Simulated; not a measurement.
Am V, configuration [Rn] 5f5.

Method: Dirac Kohn-Sham, Wu-Cohen GGA, spin-unpolarised, spherical densities, point nucleus; open shells fill j = l - 1/2 first; computed with a radial shooting solver on a logarithmic mesh with Libxc functionals.

Energy parts (hartree):
part                       energy
total                 -30516.4391
kinetic                38173.8513
electron-nucleus      -79366.7697
Hartree                11181.7589
exchange-correlation    -505.2795

Orbitals (lengths in bohr, moments of r in powers of bohr; <r^-3> diverges for s and p1/2; r(max) is where P^2 peaks; r(90%) holds 90 % of the orbital's charge):
[
 {"orbital": "1s1/2", "occ.": "2", "eigenvalue (hartree)": "-4607.297", "r(90%)": "0.0241", "r(max)": "0.007639", "<r^-3>": "-", "<1/r>": "130.7"},
 {"orbital": "2s1/2", "occ.": "2", "eigenvalue (hartree)": "-872.2874", "r(90%)": "0.0852", "r(max)": "0.04615", "<r^-3>": "-", "<1/r>": "33.24"},
 {"orbital": "2p1/2", "occ.": "2", "eigenvalue (hartree)": "-841.7962", "r(90%)": "0.0736", "r(max)": "0.03265", "<r^-3>": "-", "<1/r>": "33.10"},
 {"orbital": "2p3/2", "occ.": "4", "eigenvalue (hartree)": "-676.4535", "r(90%)": "0.0878", "r(max)": "0.04199", "<r^-3>": "39730", "<1/r>": "23.65"},
 {"orbital": "3s1/2", "occ.": "2", "eigenvalue (hartree)": "-223.6284", "r(90%)": "0.207", "r(max)": "0.1305", "<r^-3>": "-", "<1/r>": "12.04"},
 {"orbital": "3p1/2", "occ.": "2", "eigenvalue (hartree)": "-209.8130", "r(90%)": "0.199", "r(max)": "0.1206", "<r^-3>": "-", "<1/r>": "11.92"},
 {"orbital": "3p3/2", "occ.": "4", "eigenvalue (hartree)": "-171.3906", "r(90%)": "0.226", "r(max)": "0.1391", "<r^-3>": "9994", "<1/r>": "9.416"},
 {"orbital": "3d3/2", "occ.": "4", "eigenvalue (hartree)": "-149.8813", "r(90%)": "0.201", "r(max)": "0.1067", "<r^-3>": "1784", "<1/r>": "9.320"},
 {"orbital": "3d5/2", "occ.": "6", "eigenvalue (hartree)": "-142.2377", "r(90%)": "0.209", "r(max)": "0.1115", "<r^-3>": "1347", "<1/r>": "8.833"},
 {"orbital": "4s1/2", "occ.": "2", "eigenvalue (hartree)": "-59.21529", "r(90%)": "0.435", "r(max)": "0.2900", "<r^-3>": "-", "<1/r>": "5.160"},
 {"orbital": "4p1/2", "occ.": "2", "eigenvalue (hartree)": "-52.94148", "r(90%)": "0.437", "r(max)": "0.2857", "<r^-3>": "-", "<1/r>": "5.043"},
 {"orbital": "4p3/2", "occ.": "4", "eigenvalue (hartree)": "-42.75894", "r(90%)": "0.489", "r(max)": "0.3212", "<r^-3>": "2684", "<1/r>": "4.183"},
 {"orbital": "4d3/2", "occ.": "4", "eigenvalue (hartree)": "-32.88438", "r(90%)": "0.495", "r(max)": "0.3084", "<r^-3>": "453.0", "<1/r>": "4.007"},
 {"orbital": "4d5/2", "occ.": "6", "eigenvalue (hartree)": "-31.03401", "r(90%)": "0.510", "r(max)": "0.3185", "<r^-3>": "332.3", "<1/r>": "3.835"},
 {"orbital": "4f5/2", "occ.": "6", "eigenvalue (hartree)": "-18.03739", "r(90%)": "0.512", "r(max)": "0.2687", "<r^-3>": "83.72", "<1/r>": "3.581"},
 {"orbital": "4f7/2", "occ.": "8", "eigenvalue (hartree)": "-17.54184", "r(90%)": "0.519", "r(max)": "0.2731", "<r^-3>": "78.02", "<1/r>": "3.517"},
 {"orbital": "5s1/2", "occ.": "2", "eigenvalue (hartree)": "-14.55306", "r(90%)": "0.883", "r(max)": "0.5973", "<r^-3>": "-", "<1/r>": "2.314"},
 {"orbital": "5p1/2", "occ.": "2", "eigenvalue (hartree)": "-12.05848", "r(90%)": "0.922", "r(max)": "0.6127", "<r^-3>": "-", "<1/r>": "2.200"},
 {"orbital": "5p3/2", "occ.": "4", "eigenvalue (hartree)": "-9.54502", "r(90%)": "1.03", "r(max)": "0.6850", "<r^-3>": "660.2", "<1/r>": "1.878"},
 {"orbital": "5d3/2", "occ.": "4", "eigenvalue (hartree)": "-5.90520", "r(90%)": "1.17", "r(max)": "0.7335", "<r^-3>": "93.84", "<1/r>": "1.660"},
 {"orbital": "5d5/2", "occ.": "6", "eigenvalue (hartree)": "-5.52889", "r(90%)": "1.21", "r(max)": "0.7566", "<r^-3>": "67.82", "<1/r>": "1.594"},
 {"orbital": "5f5/2", "occ.": "5", "eigenvalue (hartree)": "-1.64787", "r(90%)": "1.85", "r(max)": "0.9304", "<r^-3>": "8.941", "<1/r>": "1.113"},
 {"orbital": "5f7/2", "occ.": "0", "eigenvalue (hartree)": "-1.59744", "r(90%)": "1.89", "r(max)": "0.9476", "<r^-3>": "8.162", "<1/r>": "1.088"},
 {"orbital": "6s1/2", "occ.": "2", "eigenvalue (hartree)": "-3.37060", "r(90%)": "1.91", "r(max)": "1.253", "<r^-3>": "-", "<1/r>": "0.9917"},
 {"orbital": "6p1/2", "occ.": "2", "eigenvalue (hartree)": "-2.61338", "r(90%)": "2.12", "r(max)": "1.355", "<r^-3>": "-", "<1/r>": "0.8906"},
 {"orbital": "6p3/2", "occ.": "4", "eigenvalue (hartree)": "-2.16397", "r(90%)": "2.41", "r(max)": "1.538", "<r^-3>": "114.9", "<1/r>": "0.7640"}
]

The highest occupied level is 5f5/2 at -44.841 eV. For comparison, the ionisation energy in NIST's Atomic Spectra Database is 50 eV (theoretical). In exact Kohn-Sham theory the highest level is minus the ionisation energy, but local and semilocal functionals leave it too shallow, through self-interaction and a potential that decays too fast; potentials with the right tail come closer. The density falls to 0.001 e/bohr^3 at r = 3.33 bohr.

Beside tabulated values, note that spin-unpolarised runs miss the spin-polarisation part of the exchange energy of open shells.

The calculation behind this took 0.24 s on one thread (processor not recorded).
